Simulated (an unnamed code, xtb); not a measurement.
**Relative energy of two structures of H3OSi3**

Structure I: a doublet given by its coordinates. Structure II: a doublet given by its coordinates. Both are isolated molecules in the gas phase, relaxed with B3LYP-D3(BJ)/def2-SVP.

I (Å):

```xyz
7

O    -1.2299   -0.7594   -0.1479
Si   -1.1740   -2.3297    0.4647
Si   -1.0022   -2.9317   -1.9113
Si   -0.9397   -0.5824   -1.8381
H    -0.0720   -3.7470   -2.7647
H    -2.0405    0.2224   -2.4436
H     0.3374    0.1625   -2.0460
```

Close contacts (Å): O1–Si2 1.69, O1–Si4 1.72, Si2–Si3 2.46, Si3–Si4 2.35, Si3–H5 1.50, Si4–H6 1.49, Si4–H7 1.49.

II (Å):

```xyz
7

O    -1.6166   -1.2575   -0.6980
Si   -1.0758   -2.8085   -0.9865
Si    0.3847   -2.5173   -2.7498
Si   -0.6889   -0.4578   -1.9536
H    -1.7182   -3.7661   -0.0288
H    -1.6442    0.2325   -2.8695
H     0.1728    0.5762   -1.3084
```

Close contacts (Å): O1–Si2 1.67, O1–Si4 1.75, Si2–Si3 2.31, Si3–Si4 2.46, Si2–H5 1.50, Si4–H6 1.49, Si4–H7 1.49.

Task: Estimate E(II) − E(I) at the level CCSD(T)/def2-SVP.

Result: Too close to call at this level: CCSD(T)/def2-SVP gives E(II) − E(I) = +0.12 kcal/mol.

The same difference at several levels:

```
                level               geometry  E(II) − E(I) (kcal/mol)  departure from the last row (kcal/mol)  job, with rough time for the two
             GFN2-xTB               GFN2-xTB                     −3.99                                   −4.11                      optimisation
            HF/STO-3G               GFN2-xTB                    +18.31                                  +18.19               single point, 1.1 s
   r2SCAN-D4/def2-SVP               GFN2-xTB                    +12.72                                  +12.59               single point, 7.5 s
B3LYP-D3(BJ)/def2-SVP  B3LYP-D3(BJ)/def2-SVP                     +0.78                                   +0.65             optimisation, 1.8 min
          HF/def2-SVP  B3LYP-D3(BJ)/def2-SVP                     +5.66                                   +5.54           part of the CCSD(T) run
         MP2/def2-SVP  B3LYP-D3(BJ)/def2-SVP                     −4.37                                   −4.50           part of the CCSD(T) run
     CCSD(T)/def2-SVP  B3LYP-D3(BJ)/def2-SVP                     +0.12                                                        single point, 19 s
```

The largest departure from CCSD(T)/def2-SVP is that of HF/STO-3G, 18.19 kcal/mol.

With harmonic frequencies from B3LYP-D3(BJ)/def2-SVP (ideal gas, rigid rotor, one conformer each, 298.15 K, 1 atm): the zero-point term adds +0.54 kcal/mol; ΔH is +0.47 and ΔG +0.87 kcal/mol.

Open shells are spin-unrestricted, with notable spin contamination under HF/def2-SVP, MP2/def2-SVP, CCSD(T)/def2-SVP. The correlated steps freeze 16 core orbitals. Mirror images aren't counted in ΔG. Run with the unnamed code, xtb 6.7.1; the last row on 2 threads of AMD EPYC 7R43 64-Core Processor (Zen 3) on a shared host.
